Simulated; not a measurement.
Task: Coulomb parameter of the 3d shell of neutral iron in the model configuration [Ar] 3d7 4s1, as a second difference U = [E(n + 0.25) + E(n - 0.25) - 2 E(n)] / (0.25)^2 with all orbitals relaxed. "Bare": the charge of the atom changes with n. "Screened": the 4s shell takes up the change at fixed total charge, which measures U(3d,3d) + U(4s,4s) - 2 U(3d,4s). Calculated with a radial shooting solver on a logarithmic mesh with Libxc functionals: Dirac Kohn-Sham, LDA (Slater exchange, Perdew-Wang correlation), spin-unpolarised, spherical densities, finite nucleus; open shells are shared between the two j in proportion to 2j + 1; Fermi nuclear charge, rms radius 3.7377 fm. Estimate both.

Result: U(bare) = 9.896 eV, U(screened by 4s) = 2.099 eV. The step up makes a negative ion, whose loosely bound charge lowers the bare value.

Run times: 5 timed runs behind this took 0.07 s of wall time each, on one thread (processor not recorded).
